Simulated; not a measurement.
A set of 12 reactions (ligand exchange), with CCSD(T)/CBS values in kJ/mol:

```
                                                                         reaction      ΔE
 `O[Si]([SiH3])([SiH3])Cl` + `OP[SiH3]` → `OP([SiH3])[SiH3]` + `O[SiH]([SiH3])Cl`   -19.9
                         `[SiH3][SiH2][GeH3]` + H₂Te → `[SiH3][SiH2][TeH]` + GeH₄   -41.7
          `O[SiH](O)N[SiH](F)F` + `O[SiH2]O` → `O[SiH2]O[SiH](O)O` + `N[SiH](F)F`   -59.4
`[Cl][GeH2][SiH2]Br` + `F[Si](F)(S)Cl` → `F[Si](F)(Cl)[S][GeH2][Cl]` + `[SiH3]Br`   -39.5
         `FB[Si](Cl)(Cl)Cl` + `N[CH2][SnH3]` → `FBN[CH2][SnH3]` + `Cl[SiH](Cl)Cl`  -170.4
   `B[S][Al]([F])[F]` + `O=[C](O)[GeH3]` → `BO[C](=O)[GeH3]` + `[F][Al]([F])[SH]`   -11.0
                                      `NB(F)Cl` + `CC(C)N` → `CC(C)NB(F)Cl` + NH₃   -10.5
                                   `[AlH2][SiH2]P` + HCl → `P[SiH2]Cl` + `[AlH3]`   -85.2
                                             `NB(F)Cl` + CH₃OH → `COB(F)Cl` + NH₃   -19.8
     `[SiH3][CH]1[CH2][GaH]1` + `NB[SeH]` → `[SiH3]NB[SeH]` + `[CH2]1[CH2][GaH]1`    16.6
     `[OH][Mg][O][SiH3]` + `[SiH3]C1=CN1` → `[SiH3]C1=CN1[SiH3]` + `[OH][Mg][OH]`    98.7
                                   `O[BH][SnH2][F]` + H–F → `[F][SnH2][F]` + `BO`   -49.5
```

Computed with an electronic-structure code on PBE0-D4/def2-TZVP structures; ΔE is electronic, products minus reactants. CCSD(T)/CBS adds triple-zeta CCSD(T) − MP2 to the extrapolated MP2 energy (def2 sets, frozen cores). This one scheme is used for every species. DFT in def2-TZVPP. def2 core potentials past Kr. For Br, Ga, Ge, Mg, Se, Sn, Te outer-core shells are correlated without core-valence functions, which leaves a few kJ/mol of doubt a bond. Scalar relativity is left out up to krypton. Each species was taken in one conformer, which may not be the lowest. Close contacts that the SMILES don't draw, and that count in the energies: H···Al 1.92 Å in `B[S][Al]([F])[F]`.

(1) Give the mean, mean absolute and largest difference (level minus CCSD(T)/CBS, kJ/mol) for: PBE-D4, r2SCAN-D4, PBE0-D4, ωB97X-V, ωB97M-V, PBE, r2SCAN, PBE0, MP2/def2-TZVPP, SCS-MP2/def2-TZVPP, CCSD/def2-TZVPP, SCS-MP2/def2-QZVPP, MP2/CBS(def2), CCSD/CBS(def2). (Best estimate.)

The largest T1 diagnostic in the set is 0.017, for `[SiH3][CH]1[CH2][GaH]1` (customary mark 0.02).

CCSD(T)/CBS is a level of theory with its own doubt, and the functionals carry their triple-zeta basis error, so these figures describe this set and don't rank the functionals.

## Answers

(1) Computed: 
| level | mean | mean absolute | largest |
| --- | --- | --- | --- |
| PBE-D4 | 7.4 | 9.7 | 24.9 |
| r2SCAN-D4 | 1.8 | 3.2 | 11.3 |
| PBE0-D4 | 4.5 | 5.6 | 10.7 |
| ωB97X-V | -1.9 | 4.3 | -20.7 |
| ωB97M-V | -1.2 | 2.6 | -8.4 |
| PBE | 7.8 | 9.4 | 20.2 |
| r2SCAN | 2.0 | 3.4 | 11.4 |
| PBE0 | 5.0 | 5.3 | 10.2 |
| MP2/def2-TZVPP | -4.3 | 5.1 | -23.1 |
| SCS-MP2/def2-TZVPP | -4.9 | 5.5 | -22.9 |
| CCSD/def2-TZVPP | -0.9 | 4.2 | -17.9 |
| SCS-MP2/def2-QZVPP | -5.4 | 5.9 | -19.3 |
| MP2/CBS(def2) | -4.5 | 5.4 | -13.5 |
| CCSD/CBS(def2) | -1.0 | 2.7 | -8.2 |

Wall times of runs on species here (2 to 15 atoms): PBE-D4/def2-TZVPP single point (46 runs), 0.2 to 16 s each on 2 to 4 threads, plus one NVIDIA H100 GPU for 4 of the runs; r2SCAN-D4/def2-TZVPP single point (46 runs), 0.5 to 21 s each on 2 to 4 threads, plus one NVIDIA H100 GPU for 4 of the runs; wB97X-V/def2-TZVPP single point (46 runs), 0.4 to 30 s each on 2 to 4 threads, plus one NVIDIA H100 GPU for 4 of the runs; wB97M-V/def2-TZVPP single point (46 runs), 0.55 to 68 s each on 2 to 4 threads, plus one NVIDIA H100 GPU for 4 of the runs; PBE0-D4/def2-TZVP relaxation (46 runs), 0.65 s to 4.3 min each on 2 to 4 threads, plus one NVIDIA H100 GPU for 5 of the runs; PBE0-D4/def2-TZVP vibrational analysis (38 runs), 1.2 s to 3.5 min each on 2 to 4 threads, plus one NVIDIA H100 GPU for one of the runs. They ran on various AMD EPYC, Arm Neoverse and Intel Xeon processors (where recorded). Some hosts and some GPUs were shared, so the times are rough. The program was a development build.
